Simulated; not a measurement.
Reactions of C4H10F2InN, SMILES `CC(C)(C)[NH][In]([F])[F]`.

Calculated with an electronic-structure code (gas phase, PBE0-D4/def2-TZVP geometries, no zero-point term in ΔE). CBS: MP2 limit from def2 TZ/QZ plus the TZ coupled-cluster correction, frozen cores. DFT in def2-TZVPP. def2 core potentials past Kr. For Br, In, Se outer-core shells are correlated without core-valence functions, which leaves a few kJ/mol of doubt a bond. Scalar relativity is left out up to krypton. Each species was taken in one conformer, which may not be the lowest.

| reaction | CCSD/CBS(def2) (kJ/mol) | LDA (SPW92) (kJ/mol) | ωB97M-V (kJ/mol) |
| --- | --- | --- | --- |
| `CC(C)(C)[NH][In]([F])[F]` + H₂Se → `[F][In]([F])[SeH]` + `CC(C)(C)N` | -96 | -92 | -98 |
| `CC(C)(C)[NH][In]([F])[F]` + CH₃NH₂ → `C[NH][In]([F])[F]` + `CC(C)(C)N` | 10 | 12 | 9 |
| `CC(C)(C)[NH][In]([F])[F]` + `CC(C)(C)O` → `CC(C)(C)OC(C)(C)C` + `[NH2][In]([F])[F]` | 37 | 32 | 28 |
| `CC(C)(C)[NH][In]([F])[F]` + HBr → `[F][In]([F])[Br]` + `CC(C)(C)N` | -105 | -92 | -108 |
| `CC(C)(C)[NH][In]([F])[F]` + `CCN` → `CCNC(C)(C)C` + `[NH2][In]([F])[F]` | 11 | 7 | 6 |

(1) Give the CCSD(T)/CBS values in the same order. (Estimate.)

Largest T1 diagnostic: 0.016, for `[NH2][In]([F])[F]`.

## Answers

(1) The calculation gave: -91, 13, 37, -99, 12 kJ/mol.

Wall-clock times of runs on species here (2 to 27 atoms): PBE0-D4/def2-TZVPP single point (13 runs), 0.5 to 8 s each on 2 to 5 threads, plus one NVIDIA H100 GPU for 3 of the runs; PBE0-D4/def2-TZVP vibrational analysis (9 runs), 3.5 s to 5.1 min each on 2 to 4 threads. They ran on various AMD EPYC and Arm Neoverse processors (where recorded). Some hosts and some GPUs were shared, and the program was a development build.
